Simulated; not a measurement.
Isolated molecules relaxed with PBE0-D4/def2-TZVP; ΔE leaves out vibrations. CCSD(T)/CBS adds triple-zeta CCSD(T) − MP2 to the extrapolated MP2 energy (def2 sets, frozen cores). DFT in def2-TZVPP. Scalar relativity is left out up to krypton. Each species was taken in one conformer, which may not be the lowest.

`C[CH](Cl)[ZnH]` + ethylmethylamine → `C[NH][ZnH]` + `CCC(C)Cl`  (formal exchange of groups at a Zn–C bond)

`C[CH](Cl)[ZnH]`:

```xyz
9

C    -0.310   -0.685    0.909
C     0.497   -0.091   -0.222
Cl    0.396   -1.182   -1.682
Zn   -0.070    1.620   -1.001
H     0.027   -1.696    1.158
H    -0.199   -0.062    1.802
H    -1.374   -0.740    0.670
H     1.558   -0.092    0.033
H    -0.525    2.928   -1.668
```

`CCNC`:

Z-matrix (Å, degrees):
```
C
C 1 1.514
H 1 1.092 2 110.6
H 1 1.092 2 111.0 3 120.6
H 1 1.094 2 111.0 3 -119.8
N 2 1.447 1 111.2 3 57.6
H 2 1.096 1 109.7 3 -61.5
H 2 1.106 1 109.7 3 -177.6
C 6 1.445 2 113.2 1 177.3
H 6 1.013 2 109.3 1 54.5
H 9 1.104 6 114.0 2 -54.9
H 9 1.094 6 109.5 2 65.4
H 9 1.092 6 109.9 2 -176.7
```

`C[NH][ZnH]`:

Cartesian coordinates in Å:
```
C -0.796 0.553 0.490
N 0.087 0.113 -0.564
Zn 1.413 -1.114 -0.478
H -1.854 0.354 0.269
H -0.571 0.031 1.424
H -0.704 1.627 0.703
H -0.104 0.583 -1.435
H 2.529 -2.146 -0.408
```

`CCC(C)Cl`:

Cartesian coordinates in Å:
```
C 1.742 -0.769 0.414
C 0.718 0.148 -0.225
C -0.715 -0.123 0.189
C -1.717 0.727 -0.556
Cl -0.910 0.161 1.960
H 2.746 -0.545 0.049
H 1.744 -0.658 1.500
H 1.530 -1.817 0.185
H 0.755 0.041 -1.317
H 0.952 1.195 -0.008
H -0.945 -1.183 0.060
H -1.649 0.520 -1.628
H -1.516 1.788 -0.396
H -2.735 0.516 -0.227
```

Problem. Is it downhill or uphill in electronic energy at CCSD(T)/CBS, and by how much? (Estimate.)

Solution. The calculation gave: Downhill: ΔE = -17.9 kcal/mol.

Problem. What do these levels give: PBE-D4, r2SCAN-D4, PBE0-D4, ωB97M-V, PBE, PBE0, SCS-MP2/def2-TZVPP, CCSD/def2-TZVPP, CCSD(T)/def2-TZVPP, HF/def2-QZVPP, MP2/def2-QZVPP, MP2/CBS(def2)? (Best estimate.)

Solution. The program gave: PBE-D4 -15.6, r2SCAN-D4 -17.0, PBE0-D4 -16.1, ωB97M-V -16.8, PBE -15.2, PBE0 -15.7, SCS-MP2/def2-TZVPP -18.5, CCSD/def2-TZVPP -17.7, CCSD(T)/def2-TZVPP -17.7, HF/def2-QZVPP -16.6, MP2/def2-QZVPP -19.4, MP2/CBS(def2) -19.4 kcal/mol.

Largest T1 diagnostic among the species: 0.015.

In def2-TZVPP, CCSD(T) changes the Hartree–Fock value by −1.4 kcal/mol (the triples alone add −0.0 kcal/mol) and MP2 changes it by −2.9 kcal/mol.

Wall times of runs on species here (8 to 14 atoms): PBE-D4/def2-TZVPP single point (4 runs), 1.4 to 3.3 s each on 2 to 4 threads; r2SCAN-D4/def2-TZVPP single point (4 runs), 2.2 to 5.5 s each on 2 to 4 threads; B97M-V/def2-TZVPP single point (3 runs), 4.1 to 9.5 s each on 2 to 4 threads; PBE0-D4/def2-TZVP relaxation (4 runs), 15 to 26 s each on 2 to 4 threads; MP2/def2-QZVPP single point (2 runs), 29 to 34 s each on 4 threads; CCSD(T)/def2-TZVPP single point (2 runs), 2 to 4.3 min each on 4 threads. They ran on various Arm Neoverse and Intel Xeon processors (where recorded). Some hosts were shared, so the times are rough. The program was a development build.
